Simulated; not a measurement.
Results of a calculation; reference values are marked as such.
All-electron atom: the hassium ion Hs6+ in [Xe] 4f14 5d10 5f14 6s1 6p6 6d3 (not the ground configuration). Level of theory: scalar-relativistic Kohn-Sham, PBE, spin-polarised, spherical densities, finite nucleus; open shells are filled with parallel spins first (spin-orbit coupling, left out, can overturn this in heavy ions); Fermi nuclear charge, rms radius 5.97 fm (estimated from 0.836 A^(1/3) + 0.57 fm) (a radial shooting solver on a logarithmic mesh with Libxc functionals).

Normalised radial functions P(r) = r R(r), r in bohr:

```
   r/bohr * 5d down (the largest magnitude, 1.44, reaches the edge; | marks zero)
 0.002365                             *
 0.003179                             *
 0.004274                             *
 0.005747                             *
 0.007726                             *
  0.01039                             *
  0.01397                             |*
  0.01878                             | *
  0.02525                             |   *
  0.03394                             |     *
  0.04563                             |        *
  0.06135                             |          *
  0.08249                             |          *
   0.1109                             |   *
   0.1491                      *      |
   0.2005             *               |
   0.2674                 *           |
   0.3595                             |     *
   0.4833                             |                       *
   0.6498                             |                          *
   0.8736                             |                *
    1.175                             |      *
    1.579                             |*
    2.123                             *
    2.854                             *
    3.838                             *
     5.16                             *
```

5d down: eigenvalue -295.97 eV, 2 radial nodes at r = 0.126, 0.331 bohr, <r> = 0.635 bohr, 90 % of the charge inside 0.916 bohr.

Run time: the calculation behind this took 0.45 s (wall time) on one thread (processor not recorded).
